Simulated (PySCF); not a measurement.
## Gas-phase XPS of `BCB[O][GeH3]`, computed

Compound: CH8B2GeO.
Z-matrix (Å and degrees, PBE0-D3(BJ)/def2-SVP geometry), rows numbered from 1:
```
B 
C   1  1.5440
B   2  1.5941  1  104.35
O   3  1.3455  2  123.89  1    88.02
Ge  4  1.8006  3  134.26  2    -1.62
H   1  1.2134  2  120.58  3   -92.14
H   1  1.2108  2  121.33  3    83.64
H   2  1.1012  1  112.04  3  -114.27
H   2  1.1015  1  112.70  3   118.52
H   3  1.2151  2  119.95  1   -91.06
H   5  1.5339  4  105.33  3   120.75
H   5  1.5366  4  110.07  3    -0.10
H   5  1.5331  4  105.23  3  -120.74
```

Method: delta-SCF UKS SCAN, pcX-2 on the ionised atom, pcseg-1 elsewhere, spin-free X2C in PySCF. Vertical ΔSCF values, vacuum level as zero.

Task: Give the core binding energies atom by atom.

Result: 
| atom(s) | environment | level | binding energy (eV) | count |
| --- | --- | --- | --- | --- |
| B3 | three-coordinate boron | B 1s | 196.48 | 1 |
| C2 | sp3 carbon bound to boron | C 1s | 289.76 | 1 |
| O4 | boron-bound oxygen | O 1s | 537.94 | 1 |

Task: What is the longest wavelength that can ionise B 1s of B3 vertically?

Result: λ = hc/E = 12398.42 eV Å / 196.48 eV = 63.103 Å.

The list is incomplete; no value stands for B 1s of B1 (hole states with ⟨S²⟩ of 1 or more are left out). No level of germanium is listed. Isolated species at its PBE0-D3(BJ)/def2-SVP geometry (one conformer only).

The run took 28 s on Arm Neoverse V1, one thread, shared host with 32 logical CPUs at a one-minute load of 9.0, and the process peaked at 0.53 GiB of memory.
